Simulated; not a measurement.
Species: the calcium ion Ca+. Configuration: [Ar] 4s1. All-electron calculation, scalar-relativistic Kohn-Sham, LB94 model potential, spin-polarised, spherical densities, finite nucleus; open shells are filled with parallel spins first; Fermi nuclear charge, rms radius 3.4776 fm. Program: a radial shooting solver on a logarithmic mesh with Libxc functionals.

Unscreened Slater integrals over Kohn-Sham orbitals (eV). They are taken over the spin-up orbitals.

integral,value
"F0(4s,4s)",7.2177
"F0(4s,3p)",9.2310
"G1(4s,3p)",0.71995
"F0(4s,3s)",9.3163
"G0(4s,3s)",0.50102
"F0(4s,2p)",10.109
"G1(4s,2p)",0.26121
"F0(3p,3p)",19.558
"F2(3p,3p)",9.7846
"F0(3p,3s)",20.350
"G1(3p,3s)",13.493
"F0(3p,2p)",26.712
"F2(3p,2p)",4.9177
"G0(3p,2p)",1.9179
"G2(3p,2p)",1.9694
"F0(3s,3s)",21.247
"F0(3s,2p)",28.325
"G1(3s,2p)",2.1940
"F0(2p,2p)",76.405
"F2(2p,2p)",35.691

Time and hardware: the run behind this took 4.2 s of wall time on one thread (processor not recorded).
